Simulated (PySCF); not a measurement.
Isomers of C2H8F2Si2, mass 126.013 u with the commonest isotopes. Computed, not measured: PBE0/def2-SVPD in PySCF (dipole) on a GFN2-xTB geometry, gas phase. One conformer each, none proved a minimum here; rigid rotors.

Question: Order these by out-of-plane moment Σ m c² = (Ia + Ib − Ic)/2, smallest first.
A. `[CH3:1][C@@H:2]([F:3])[SiH2:4][SiH2:5][F:6]` with C1–C2–Si4–Si5 -163°, C2–Si4–Si5–F6 -170°
B. `[CH3:1][Si@@H:2]([F:3])[CH2:4][SiH2:5][F:6]` with C1–Si2–C4–Si5 70°, Si2–C4–Si5–F6 -54°
C. `[F:1][SiH2:2][CH2:3][C@H:4]([F:5])[SiH3:6]` with F1–Si2–C3–C4 -66°, Si2–C3–C4–F5 -60°

Answer: A (12.55 u·Å²), B (17.85 u·Å²), C (41.48 u·Å²).

Question: Order these by rotational constant A, smallest first.
A. `[CH3:1][Si@@H:2]([F:3])[CH2:4][SiH2:5][F:6]` with C1–Si2–C4–Si5 70°, Si2–C4–Si5–F6 -54°
B. `[F:1][SiH2:2][CH2:3][C@H:4]([F:5])[SiH3:6]` with F1–Si2–C3–C4 -66°, Si2–C3–C4–F5 -60°
C. `[CH3:1][C@@H:2]([F:3])[SiH2:4][SiH2:5][F:6]` with C1–C2–Si4–Si5 -163°, C2–Si4–Si5–F6 -170°

Answer: A (3953 MHz), B (4690 MHz), C (5185 MHz).

Question: Order these by rotational constant C, smallest first.
A. `[CH3:1][C@@H:2]([F:3])[SiH2:4][SiH2:5][F:6]` with C1–C2–Si4–Si5 -163°, C2–Si4–Si5–F6 -170°
B. `[CH3:1][Si@@H:2]([F:3])[CH2:4][SiH2:5][F:6]` with C1–Si2–C4–Si5 70°, Si2–C4–Si5–F6 -54°
C. `[F:1][SiH2:2][CH2:3][C@H:4]([F:5])[SiH3:6]` with F1–Si2–C3–C4 -66°, Si2–C3–C4–F5 -60°

Answer: A (885.7 MHz), C (941.0 MHz), B (993.4 MHz).

| SMILES | point group | Ia (u·Å²) | Ib (u·Å²) | Ic (u·Å²) | κ | μa (D) | μb (D) | μc (D) |
| --- | --- | --- | --- | --- | --- | --- | --- | --- |
| C[C@@H](F)[SiH2][SiH2]F | C1 | 97.48 | 498.24 | 570.62 | -0.94 | 1.93 | 0.70 | 0.84 |
| C[Si@@H](F)C[SiH2]F | C1 | 127.84 | 416.60 | 508.73 | -0.85 | 0.95 | 0.65 | 0.04 |
| F[SiH2]C[C@H](F)[SiH3] | C1 | 107.75 | 512.29 | 537.07 | -0.98 | 0.86 | 1.07 | 1.41 |

Run times: 3 timed runs behind this (TDDFT PBE0/def2-SVPD; inputs of 14 atoms) needed 33 to 36 s of wall time each, on one thread of Arm Neoverse V1 or Arm Neoverse V2. The hosts were shared with other jobs.
